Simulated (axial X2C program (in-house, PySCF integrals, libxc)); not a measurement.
# Spin–orbit effects down a group: molecules with Al, HF

Calculated with an axial X2C code built on PySCF integrals, spin-free (one-electron X2C) or two-component (2c: spin–orbit coupling with atomic mean-field Coulomb and Gaunt terms, which also bring small scalar terms), in Dyall basis sets with cores contracted in-house; open shells are unrestricted.

Basis sets: Al dyall-v3z, At dyall-cv3z, Br dyall-cv3z, Cl dyall-av3z, I dyall-cv3z.

| molecule | spin-free state | Re (Å) | ωe (cm⁻¹) | De (eV) | 2c state | Re 2c (Å) | ωe 2c (cm⁻¹) | De 2c (eV) |
| --- | --- | --- | --- | --- | --- | --- | --- | --- |
| AlCl | M_S = 0, Λ = 0 | 2.156 | 473.0 | 3.96 | Ω = 0 | 2.156 | 472.9 | 3.90 |
| AlBr | M_S = 0, Λ = 0 | 2.326 | 368.0 | 3.46 | Ω = 0 | 2.327 | 367.5 | 3.30 |
| AlI | M_S = 0, Λ = 0 | 2.583 | 302.5 | 2.84 | Ω = 0 | 2.586 | 301.2 | 2.54 |
| AlAt | M_S = 0, Λ = 0 | 2.672 | 278.3 | 2.54 | Ω = 0 | 2.693 | 268.8 | 1.78 |

Work out the shifts from the spin-free to the two-component result.



| molecule | 2c state | ΔRe (Å) | Δωe (cm⁻¹) | ΔDe (eV) |
| --- | --- | --- | --- | --- |
| AlCl | Ω = 0 | 0.000 | -0.1 | -0.06 |
| AlBr | Ω = 0 | 0.001 | -0.5 | -0.16 |
| AlI | Ω = 0 | 0.003 | -1.3 | -0.30 |
| AlAt | Ω = 0 | 0.021 | -9.5 | -0.76 |

Shifts of one unit in the last digit are rounding.

Each entry is the lowest single determinant of a limited PBE0 search at one distance. De goes to single-determinant-based atoms at the same level (for ions the charge split of lowest energy) and is withheld (n/a) where an atom does not fit its ground term or J level. Main or longest-lived isotopes. Some light 2c atoms are not at their ground J level, so De misses part of their lowering (0.04 eV or less).

Time and hardware: 8 timed runs behind this (inputs of 2 atoms) took 0.59 to 3.2 s of wall time each (median 1.4 s), on 1 to 2 threads of various Arm Neoverse and Intel Xeon processors. The hosts were shared with other jobs, which can slow a run.
